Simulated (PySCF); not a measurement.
Geometry:
```
atom   x (Å)   y (Å)   z (Å)
 Ru1   0.117   0.171  -0.415
  C2   0.629  -0.730   1.589
  C3  -0.778  -0.841   1.417
  C4  -1.324   0.465   1.304
  C5  -0.242   1.400   1.433
  C6   0.959   0.667   1.614
  H7   1.325  -1.557   1.718
  H8  -1.341  -1.771   1.337
  H9  -2.376   0.711   1.174
 H10  -0.329   2.486   1.413
 H11   1.952   1.089   1.756
 C12   1.655  -0.136  -1.399
 O13   2.617  -0.332  -1.992
 C14  -0.480   1.376  -1.692
 O15  -0.853   2.139  -2.462
 P16  -0.923  -1.584  -1.718
 H17  -0.851  -1.073  -3.053
 H18   0.187  -2.463  -1.948
```

Geometry: PBE0-D3(BJ)/def2-SVP; GIAO shifts from PySCF, gas phase, scalar relativity only through the core potential, averaged over equivalent atoms.

At B3LYP/pcSseg-1 (def2-TZVP on Ru) (252 basis functions, 3.5 min wall time (3 min CPU) on 1 thread of an Intel Xeon, shared host):
```json
{"atoms": "C12/C14", "δ (ppm)": "224.3"}
{"atoms": "C2/C3/C4/C5/C6", "δ (ppm)": "93.0"}
{"atoms": "H7/H8/H9/H10/H11", "δ (ppm)": "4.97"}
{"atoms": "H17/H18", "δ (ppm)": "1.26"}
{"atoms": "O13/O15", "δ (ppm)": "409.0"}
{"atoms": "P16", "δ (ppm)": "-235.6"}
```

Chemical shifts δ = σref − σ; TMS for $^{13}$C (σref 179.24), $^{1}$H (σref 31.38); $^{17}$O (σref 334.04) against H2O; $^{31}$P (σref 297.42) against H3PO4, all at this level.

Predict the values at PBE0/pcSseg-1 (def2-TZVP on Ru) on the same geometry.

## Answers


```tsv
atoms	δ at PBE0/pcSseg-1 (def2-TZVP on Ru)	change
C12/C14	223.9	-0.4
C2/C3/C4/C5/C6	92.1	-0.9
H7/H8/H9/H10/H11	5.05	+0.08
H17/H18	1.28	+0.02
O13/O15	407.5	-1.5
P16	-256.7	-21.1
```

Chemical shifts δ = σref − σ; $^{13}$C (184.41 ppm), $^{1}$H (31.27 ppm) against TMS; H2O for $^{17}$O (334.56 ppm); $^{31}$P (310.13 ppm) vs H3PO4, all at this level.

The largest change is at P16 (phosphorus bonded to Ru, 2 H). Cost: 252 basis functions, 4.4 min wall time on 1 thread of an Intel Xeon, shared host.

Ru is described by an effective core potential, so it has no shielding of its own here; spin–orbit effects on the atoms bonded to it, which can be large, are absent, and the values of these neighbours are rough. The averaged C atoms aren't alike in the static structure (σ from 66 to 96 ppm); the average presumes fast exchange among these sites. Unscaled 17O shifts of doubly bonded oxygen tend to come out too high, by tens of ppm or more. Experimental scales use liquid or dissolved standards, which lie at an offset from isolated H2O (liquid H2O: subtract about 36 ppm) and H3PO4.
